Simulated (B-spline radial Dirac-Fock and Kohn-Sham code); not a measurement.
# How the levels of radon move as electrons are removed

Calculated with a B-spline atomic structure program, using multi-electron Dirac-Fock with separately optimised hole states, Breit and Lamb-shift corrections added in first order. Each ion is free and in its tabulated ground configuration. The model has no electron correlation.

Reference: Rn⁷⁶⁺, [He] 2s2 2p6, with 1s 106057.4 eV. Shifts from it, in eV (a dash: the subshell is empty, belongs to an open shell averaged over j, or its hole state is left out as unreliable):

```
  ion  configuration       1s
Rn⁷⁷⁺   [He] 2s2 2p5   +591.3
Rn⁷⁸⁺   [He] 2s2 2p4  +1188.3
Rn⁷⁹⁺   [He] 2s2 2p3  +1791.1
Rn⁸⁰⁺   [He] 2s2 2p2  +2399.5
Rn⁸¹⁺   [He] 2s2 2p1  +3013.7
Rn⁸²⁺       [He] 2s2  +3633.6
Rn⁸⁴⁺            1s2  +4782.3
Rn⁸⁵⁺            1s1  +6784.1
```
